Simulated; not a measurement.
Values are calculated unless marked as measured or tabulated.
Bk38.7+, 58.3 electrons, occupied as [Kr] 4d(3/2: 4, 5/2: 5.3) 4f13 (fractional occupations, a model configuration). Level of theory: Dirac Kohn-Sham, LDA (Slater exchange, Perdew-Wang correlation), spin-unpolarised, spherical densities, finite nucleus; open shells fill j = l - 1/2 first; Fermi nuclear charge, rms radius 5.82 fm (estimated from 0.836 A^(1/3) + 0.57 fm) (a radial shooting solver on a logarithmic mesh with Libxc functionals).

Unscreened Slater integrals over Kohn-Sham orbitals (eV). Large and small components are both included.

integral          value
F0(4f7/2,4f7/2)  80.921
F2(4f7/2,4f7/2)  42.736
F4(4f7/2,4f7/2)  27.851
F6(4f7/2,4f7/2)  20.364
F0(4f7/2,4f5/2)  81.505
F2(4f7/2,4f5/2)  42.956
F4(4f7/2,4f5/2)  27.974
G2(4f7/2,4f5/2)  42.459
G4(4f7/2,4f5/2)  27.665
G6(4f7/2,4f5/2)  20.226
F0(4f7/2,4d5/2)  77.603
F2(4f7/2,4d5/2)  38.641
F4(4f7/2,4d5/2)  25.068
G1(4f7/2,4d5/2)  40.391
G3(4f7/2,4d5/2)  27.558
G5(4f7/2,4d5/2)  20.150
F0(4f7/2,4d3/2)  78.904
F2(4f7/2,4d3/2)  39.504
G3(4f7/2,4d3/2)  28.443
G5(4f7/2,4d3/2)  20.725
F0(4f5/2,4f5/2)  82.106
F2(4f5/2,4f5/2)  43.198
F4(4f5/2,4f5/2)  28.115
F0(4f5/2,4d5/2)  78.102
F2(4f5/2,4d5/2)  38.647
F4(4f5/2,4d5/2)  24.994
G1(4f5/2,4d5/2)  39.908
G3(4f5/2,4d5/2)  27.245
G5(4f5/2,4d5/2)  19.925
F0(4f5/2,4d3/2)  79.434
F2(4f5/2,4d3/2)  39.545
G1(4f5/2,4d3/2)  42.084
G3(4f5/2,4d3/2)  28.502
F0(4d5/2,4d5/2)  75.865
F2(4d5/2,4d5/2)  38.645
F4(4d5/2,4d5/2)  26.196
F0(4d5/2,4d3/2)  77.018
F2(4d5/2,4d3/2)  39.087
G2(4d5/2,4d3/2)  38.742
G4(4d5/2,4d3/2)  26.273
F0(4d3/2,4d3/2)  78.248
F2(4d3/2,4d3/2)  39.659

The run behind this needed 0.12 s of wall time on one thread (processor not recorded).
